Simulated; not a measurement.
Reactions of `F[CH2][SnH2][F]`.

Isolated molecules relaxed with PBE0-D4/def2-TZVP; ΔE leaves out vibrations. CBS: MP2 limit from def2 TZ/QZ plus the TZ coupled-cluster correction, frozen cores. This one scheme is used for every species. DFT in def2-TZVPP. B3LYP here is the variant with VWN-RPA as its local correlation; programs differ in this. No spin–orbit coupling; open shells (•) take unrestricted orbitals. def2 core potentials past Kr. For Br, Sn outer-core shells are correlated without core-valence functions, which leaves a few kJ/mol of doubt a bond. Scalar relativity is left out up to krypton. One conformer a species, not always the lowest.

| reaction | B3LYP-D4 (kJ/mol) | ωB97M-V (kJ/mol) | CCSD/CBS(def2) (kJ/mol) |
| --- | --- | --- | --- |
| `F[CH2][SnH2][F]` + `CCN` → `CCNCF` + `[F][SnH3]` | -15 | -17 | -9 |
| `F[CH2][SnH2][F]` → `[CH2]F`• + `[F][SnH2]`• | 255 | 273 | 280 |
| `F[CH2][SnH2][F]` + HBr → `F[CH2][SnH2][Br]` + H–F | -45 | -47 | -55 |
| `F[CH2][SnH2][F]` + H₂ → `F[CH2][SnH3]` + H–F | 45 | 40 | 37 |
| `F[CH2][SnH2][F]` → `[CH2]` (triplet) + `[F][SnH2][F]` | 287 | 295 | 276 |
| `F[CH2][SnH2][F]` → `[CH]F` + `[F][SnH3]` | 367 | 362 | 366 |
| `F[CH2][SnH2][F]` + HCl → `F[CH2][SnH2][Cl]` + H–F | -32 | -33 | -38 |
| `F[CH2][SnH2][F]` + `[NH2][AlH2]` → `FC[NH][AlH2]` + `[F][SnH3]` | 1 | 0 | 7 |
| `F[CH2][SnH2][F]` + `N=C=O` → `O=C=[N][SnH2][F]` + `CF` | -81 | -81 | -88 |
| `F[CH2][SnH2][F]` + BH₃ → `[BH2][SnH2][CH2]F` + H–F | 72 | 69 | 62 |

Q: Give the CCSD(T)/CBS values in the same order. (Estimate.)

A: the program gave: -9, 288, -55, 39, 287, 369, -38, 7, -87, 61 kJ/mol.

Largest T1 diagnostic: 0.018, for `N=C=O`.

Wall-clock times of runs on species here (2 to 13 atoms): PBE0-D4/def2-TZVPP single point (23 runs), 0.05 to 3.1 s each; B97M-V/def2-TZVPP single point (21 runs), 0.15 to 10 s each; CCSD(T)/def2-TZVPP single point (23 runs), 0.1 s to 4.2 min each; PBE0-D4/def2-TZVP vibrational analysis (21 runs), 0.15 s to 2.2 min each. They ran on 2 to 4 threads of various AMD EPYC, Arm Neoverse and Intel Xeon processors (where recorded). Some hosts were shared with other jobs. The program was a development build.
